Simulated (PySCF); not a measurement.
## How methods differ on the ionisation energy of Ra(81+)

Ra(81+) [He] 2s2 2p3 (4S) → Ra(82+) [He] 2s2 2p2 (3P), as a difference of total energies. All numbers are calculated (PySCF 2.14, the spin-free X2C one-electron Hamiltonian (Gaussian nucleus), in an even-tempered Gaussian basis (18 s from 68 bohr⁻², ratio 2.2; 13 p from 88 bohr⁻², ratio 2.2; 5 d from 320 bohr⁻², ratio 2.4; 5 f from 490 bohr⁻², ratio 2.4; 4 g from 730 bohr⁻², ratio 2.4)). Correlated levels: nothing frozen; virtual orbitals above 40 to 60 times the deepest correlated orbital energy dropped. The calculations carry no spin-orbit coupling.

```json
{"method": "UHF", "ionisation energy (eV)": "25211.7"}
{"method": "LDA", "ionisation energy (eV)": "25200.5"}
{"method": "PBE", "ionisation energy (eV)": "25204.0"}
{"method": "PBE0", "ionisation energy (eV)": "25206.3"}
{"method": "r2SCAN", "ionisation energy (eV)": "25212.5"}
{"method": "BP86", "ionisation energy (eV)": "25206.4"}
{"method": "TPSSh", "ionisation energy (eV)": "25205.5"}
{"method": "MP2 (all electrons)", "ionisation energy (eV)": "25212.3"}
{"method": "SCS-MP2 (all electrons)", "ionisation energy (eV)": "25211.8"}
```

Spin-orbit coupling is strong in these open shells (close to jj coupling). The scalar numbers leave it out and a first-order estimate fails, so it can dominate the gap to the real levels.

For this ion Breit and QED terms and the two-electron picture change, all absent here, outweigh the differences among the correlated methods.

For comparison: 24160 ± 160 eV (theoretical estimate listed by NIST; NIST Atomic Spectra Database, ionization energies).
